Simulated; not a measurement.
Input (RPA@PBE/cc-pVTZ):

Input:
```yaml
crystal:
  periodic: [false, false, false]
  atoms:
    - {symbol: Se, position_ang: [-0.00000000, -0.00000000, -0.04270487]}
    - {symbol: H, position_ang: [0.00000000, 0.00000000, 1.45196548]}
basis:
  gaussian:
    orbitals: cc-pVTZ
hamiltonian:
  xc: pbe
total_charge: 1
magnetization: {spin_polarized: true, initial_magnetization: 2}
correlation: {method: rpa, electrons: outside_noble_gas}
```

End of the output:

```
integrals: 0.02 GiB planned
352 factors; integrals over basis functions are off by at most 8.1e-4 eV
mean field: 0.11 GiB planned
mean field evaluation 1: about -65345.8566 eV, gradient 9.7e0 eV
mean field evaluation 2: about -65345.8537 eV, gradient 9.7e0 eV
mean field evaluation 4: about -65346.4261 eV, gradient 1.1e0 eV
mean field evaluation 8: about -65346.4286 eV, gradient 1.3e-2 eV
mean field evaluation 16: about -65346.4286 eV, gradient 3.0e-6 eV
mean field -65346.42859596 eV, -2401.4369575012 hartree, gradient 3.0e-6 eV, S^2 2.004476; 0 other end points of the search recorded, 0 dependent functions left out
14 core orbitals not correlated
reference -65310.63067685 eV, -2400.1214082389 hartree; 4, 2 occupied and 39, 41 virtual orbitals, 352 factors
Total energy: -65316.39179102 eV, -2400.3331252795 hartree
```
